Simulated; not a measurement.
Minus the highest occupied eigenvalue as an estimate of the ionisation energy, Re40+ to Re59+. The LB94 potential has the -1/r tail that LDA and GGA lack but no energy functional. Calculated with a radial shooting solver on a logarithmic mesh with Libxc functionals: Dirac Kohn-Sham, LB94 model potential, spin-unpolarised, spherical densities, finite nucleus; open shells fill j = l - 1/2 first; Fermi nuclear charge, rms radius 5.3698 fm.

species      configuration   HOMO  -e(HOMO) (eV)  <r> (bohr)  IE, NIST (eV)       kind
Re40+    [Ar] 3d10 4s2 4p5  4p3/2         1971.2       0.412           1966     theory
Re41+    [Ar] 3d10 4s2 4p4  4p3/2         2028.5       0.409           2025     theory
Re42+    [Ar] 3d10 4s2 4p3  4p3/2         2086.2       0.406           2080     theory
Re43+    [Ar] 3d10 4s2 4p2  4p1/2         2252.9       0.384           2240     theory
Re44+    [Ar] 3d10 4s2 4p1  4p1/2         2314.6       0.381           2302     theory
Re45+        [Ar] 3d10 4s2  4s1/2         2473.6       0.383           2450     theory
Re46+        [Ar] 3d10 4s1  4s1/2         2536.2       0.381         2514.5  semi-emp.
Re47+            [Ar] 3d10  3d5/2         4190.8       0.175           4214       exp.
Re48+             [Ar] 3d9  3d5/2         4321.4       0.174           4335     theory
Re49+             [Ar] 3d8  3d5/2         4453.6       0.173           4468     theory
Re50+             [Ar] 3d7  3d5/2         4587.3       0.171           4609     theory
Re51+             [Ar] 3d6  3d5/2         4722.5       0.170           4745     theory
Re52+             [Ar] 3d5  3d5/2         4859.1       0.169           4877     theory
Re53+             [Ar] 3d4  3d3/2         5079.1       0.163           5099     theory
Re54+             [Ar] 3d3  3d3/2         5221.7       0.162           5236     theory
Re55+             [Ar] 3d2  3d3/2         5365.7       0.161           5388     theory
Re56+             [Ar] 3d1  3d3/2         5511.2       0.160           5528     theory
Re57+                 [Ar]  3p3/2         5915.9       0.185           5919     theory
Re58+         [Ne] 3s2 3p5  3p3/2         6043.1       0.184           6042     theory
Re59+         [Ne] 3s2 3p4  3p3/2         6171.1       0.183           6176     theory

Reference values: NIST Atomic Spectra Database (exp. = measured, semi-emp. = semi-empirical, theory = theoretical value adopted there). Spin polarisation and multiplet splitting are left out.

Beside tabulated values, note that spin-unpolarised runs miss the spin-polarisation part of the exchange energy of open shells.

Run times: 20 timed runs behind this took 0.05 to 0.08 s of wall time each (median 0.06 s), on one thread (processor not recorded).
